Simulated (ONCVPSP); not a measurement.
## U (Z = 92): one change to an ONCV potential, before and after

```json
{
  "Element": "uranium",
  "Generator": "ONCVPSP 4.0.1",
  "Type": "optimised norm-conserving Vanderbilt (ONCV)",
  "Functional": "PBEsol",
  "Relativity": "scalar-relativistic",
  "Frozen core": "[Xe] 4f14",
  "Valence charge": "24",
  "Reference configuration": "5d10 5f3 6s2 6p6 6d1 (charge +2)",
  "Partial waves": "6s: rc 1.80 bohr, ncon 4, nbas 8, qcut 4.7 1/bohr, 2 projectors, debl 1.1 Ha; 6p: rc 2.60 bohr, ncon 3, nbas 7, qcut 6.5 1/bohr, 2 projectors, debl 0.7 Ha; 5d+6d: rc 1.20 bohr, ncon 4, nbas 9, qcut 10.3 1/bohr, 2 projectors; 5f: rc 1.75 bohr, ncon 3, nbas 7, qcut 10.3 1/bohr, 2 projectors, debl 2.5 Ha",
  "Local potential": "polynomial inside 0.95 bohr (lpopt 5, dvloc0 0 Ha)",
  "Core correction": "Teter function fitted to the true core (icmod 2), fcfact 0.45"
}
```

In the s channel the program set the typed energies aside and used -2.243, 0.250 Ha. In the p channel the program set the typed energies aside and used -1.334, 0.250 Ha.

Change: s: nbas 9.

Cutoffs: the cutoffs (Ha) at which the residual kinetic energy of the hardest occupied pseudo-wave falls to 1 and 0.1 mHa per electron; they do not see the model core or the augmentation charge, which bear on the density cutoff. Errors are all-electron minus pseudo energies relative to the spin-unpolarised reference configuration.

**Question.** Predict the effect on cutoff, ghosts and configuration errors.

**Answer.** The potential gets harder (43 Ha and 52 Ha → 43 Ha and 68 Ha); both files keep a bound ghost (p, s); the errors of the 4 common tests hardly move.

| quantity | base | changed |
| --- | --- | --- |
| cutoff, loose | 43 Ha | 43 Ha |
| cutoff, tight | 52 Ha | 68 Ha |
| loose cutoff by channel | s 18 Ha, p 12 Ha, d 43 Ha, f 38 Ha | s 16 Ha, p 12 Ha, d 43 Ha, f 38 Ha |
| bound ghosts | s, p | s, p |
| GHOST(+) flags under 300 eV | s at 138.5 eV | s at 134.1 eV |
| error for 5d10 5f3 6s2 6p6 6d1 7s2, meV [ΔE -18.78 eV] | +10.0 | +10 |
| error for 5d10 5f3 6s2 6p6 6d1 7s1, meV [ΔE -12.03 eV] | +6.2 | +6.2 |
| error for 5d10 5f3 6s2 6p6 6d0, meV [ΔE 18.11 eV] | -6.1 | -6.1 |
| error for 5d10 5f3 6s2 6p6 6d0 7s2, meV [ΔE -13.35 eV] | +7.4 | +7.5 |
| s: phases at 1.82 bohr within 0.05 rad from the reference energy up to (Ha; the scan ends near 5) | 2.5 | 2.4 |
| p: phases at 2.64 bohr within 0.05 rad from the reference energy up to (Ha; the scan ends near 5) | 4.0 | 4.0 |
| d: phases at 1.21 bohr within 0.05 rad from the reference energy up to (Ha; the scan ends near 5) | to the end of the scan | to the end of the scan |
| f: phases at 1.78 bohr within 0.05 rad from the reference energy up to (Ha; the scan ends near 5) | to the end of the scan | to the end of the scan |
| rms error of d²Exc/dni dnj with the model core, mHa | 0.96 | 0.97 |

 A true bound ghost makes a file unfit for plane-wave use even where its test errors are small: the radial tests pick states by their node count and pass the ghost by.

The phases are scanned on a grid, which can step over a narrow ghost, so a range of agreement may be shorter than given.

Cost: two timed runs behind this took 11 s of wall time each, on one thread (processor not recorded).
